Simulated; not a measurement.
The numbers below are computed, except where a source is named.
Species: Pr III. Configuration: [Xe] 4f3 (the NIST ground configuration).

Code: a radial shooting solver on a logarithmic mesh with Libxc functionals. Model: Dirac Kohn-Sham, PBE, spin-unpolarised, spherical densities, finite nucleus; open shells fill j = l - 1/2 first; Fermi nuclear charge, rms radius 4.8919 fm.

Energy parts (Ry):
| part | energy |
|---|---|
| total | -18483.1250 |
| kinetic | 19878.5688 |
| electron-nucleus | -45047.4591 |
| Hartree | 7118.5718 |
| exchange-correlation | -432.8065 |

Orbitals (lengths in bohr, moments of r in powers of bohr):
orbital	occ.	eigenvalue (Ry)	<r^4>
1s1/2	2	-3071.290	1.646e-06
2s1/2	2	-494.6559	0.0002690
2p1/2	2	-467.5711	0.0001688
2p3/2	4	-432.1273	0.0002122
3s1/2	2	-107.4269	0.01086
3p1/2	2	-95.90360	0.01007
3p3/2	4	-88.88118	0.01197
3d3/2	4	-68.77060	0.009067
3d5/2	6	-67.25702	0.009568
4s1/2	2	-22.08554	0.2789
4p1/2	2	-17.77344	0.3265
4p3/2	4	-16.26337	0.3869
4d3/2	4	-9.18420	0.5998
4d5/2	6	-8.91942	0.6340
4f5/2	3	-1.02391	9.608
4f7/2	0	-0.99849	10.32
5s1/2	2	-3.79656	9.600
5p1/2	2	-2.64979	16.20
5p3/2	4	-2.44321	19.67

The highest occupied level is 4f5/2 at -13.931 eV. Summed over all electrons, <r^2> = 42.73 bohr^2, which gives a Langevin (diamagnetic) susceptibility term of -33.8 x 10^-6 cm^3/mol. The density falls to 0.001 e/bohr^3 at r = 3.64 bohr. The electron density at the nucleus is 4.169e+05 e/bohr^3. For comparison, the ionisation energy in NIST's Atomic Spectra Database is 21.624 eV (measured). In exact Kohn-Sham theory the highest level is minus the ionisation energy, but local and semilocal functionals leave it too shallow, through self-interaction and a potential that decays too fast; potentials with the right tail come closer.

Beside tabulated values, note that spin-unpolarised runs miss the spin-polarisation part of the exchange energy of open shells.

The run behind this took 0.15 s of wall time on one thread (processor not recorded).
